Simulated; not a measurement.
Values are calculated unless marked as measured or tabulated.
Db IV, 102 electrons, occupied as [Rn] 5f14 6d1 6f1 (not the ground configuration). Level of theory: non-relativistic Kohn-Sham, PBE, spin-polarised, spherical densities, point nucleus; open shells are filled with parallel spins first (spin-orbit coupling, left out, can overturn this in heavy ions); relativity is left out, which matters for an element this heavy (a radial shooting solver on a logarithmic mesh with Libxc functionals).

Unscreened Slater integrals over Kohn-Sham orbitals (eV). They are taken over the spin-up orbitals.

integral,value
"F0(6f,6f)",6.2175
"F2(6f,6f)",3.3400
"F4(6f,6f)",2.2077
"F6(6f,6f)",1.6252
"F0(6f,6d)",7.6385
"F2(6f,6d)",2.7719
"F4(6f,6d)",1.5283
"G1(6f,6d)",2.3427
"G3(6f,6d)",1.4469
"G5(6f,6d)",1.0276
"F0(6f,6p)",7.8295
"F2(6f,6p)",2.0373
"G2(6f,6p)",0.76067
"G4(6f,6p)",0.52826
"F0(6f,5f)",8.0309
"F2(6f,5f)",0.94399
"F4(6f,5f)",0.31745
"F6(6f,5f)",0.18116
"G0(6f,5f)",0.18470
"G2(6f,5f)",0.20865
"G4(6f,5f)",0.16457
"G6(6f,5f)",0.13000
"F0(6d,6d)",12.636
"F2(6d,6d)",6.8454
"F4(6d,6d)",4.6127
"F0(6d,6p)",14.108
"F2(6d,6p)",7.2785
"G1(6d,6p)",8.6933
"G3(6d,6p)",5.4709
"F0(6d,5f)",15.684
"F2(6d,5f)",4.6349
"F4(6d,5f)",2.3039
"G1(6d,5f)",1.7018
"G3(6d,5f)",1.4906
"G5(6d,5f)",1.1881
"F0(6p,6p)",16.463
"F2(6p,6p)",9.0881
"F0(6p,5f)",19.551
"F2(6p,5f)",7.3891
"G2(6p,5f)",3.3422
"G4(6p,5f)",2.6801
"F0(5f,5f)",29.170
"F2(5f,5f)",14.763
"F4(5f,5f)",9.7734
"F6(5f,5f)",7.2328

Derived for the open shells (J is the average intra-shell exchange parameter used in DFT+U). 6d: Racah B = F2/49 - 5 F4/441 = 0.08740 eV, C = 35 F4/441 = 0.3661 eV, C/B = 4.19, F4/F2 = 0.674, J = (F2 + F4)/14 = 0.8184 eV. 6f: F4/F2 = 0.661, F6/F2 = 0.487, J = (286 F2 + 195 F4 + 250 F6)/6435 = 0.2785 eV.

The calculation behind this took 0.39 s (wall time) on one thread (processor not recorded).
